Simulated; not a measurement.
Starting geometry of a relaxation: C2H11NSi2 (intended: SMILES NCC[SiH2][SiH3]), H10 moved onto N1.

```xyz
16

N     -1.9468    -0.1942     0.8738
C     -1.1574     0.9260     0.3686
C     -0.6555     0.6456    -1.0501
Si     0.5506    -0.7936    -1.1090
Si     2.4047    -0.2975     0.0352
H     -2.2072     0.0212     1.8633
H     -2.8412    -0.2347     0.3328
H     -1.7815     1.8473     0.3573
H     -0.2939     1.1097     1.0443
H     -1.1986    -0.9581     0.9141
H     -0.1373     1.5471    -1.4394
H     -0.0767    -1.9943    -0.5373
H      0.9125    -1.0584    -2.5091
H      3.3570    -1.4128    -0.0699
H      3.0080     0.9217    -0.5226
H      2.0633    -0.0751     1.4479
```
Charge 0, spin multiplicity 1.

Question: What does the optimisation end at, by PBE/def2-TZVP, restricted?

Answer: After 82 energy evaluations the energy has fallen by 65.4 kcal/mol and it ends as a complex of C2H8Si2 + H3N (closest contact N1···H9 2.5 Å), SMILES C=C[SiH2][SiH3].N. Against the start: No longer counted as bonds: N1–C2 (1.46 → 3.58 Å). The end point (C1): minimum of the loosely bound pieces.

Final geometry:
```xyz
16

N     -2.8252    -0.7268     1.5062
C     -0.9785     1.6609    -0.4157
C      0.1257     1.2940    -1.0846
Si     0.8325    -0.4367    -1.0714
Si     2.9207    -0.5102     0.0147
H     -2.8279    -0.6273     2.5239
H     -3.7956    -0.8899     1.2279
H     -1.3405     2.6941    -0.4464
H     -1.5662     0.9564     0.1848
H     -2.3167    -1.5903     1.3013
H      0.6649     2.0545    -1.6637
H     -0.1145    -1.3704    -0.3793
H      1.0373    -0.9343    -2.4731
H      3.5158    -1.8839    -0.0576
H      3.8824     0.4444    -0.6253
H      2.7860    -0.1344     1.4584
```

Another start of this set ends 18.9 kcal/mol lower at this level ([SiH3]CCN[SiH3]; C1). On the way the run lingered on a plateau 2.40 kcal/mol above its end. Distances between the pieces and their soft modes are only loosely converged. Bonds are judged by distance (1.2 times the sum of covalent radii, 1.32 for bridging hydrogen, 1.5 where pieces are held stiffly; atoms across a flat four-ring of two O, N, S or halogen bridges, and doubly bridged s-block atoms, are not joined).
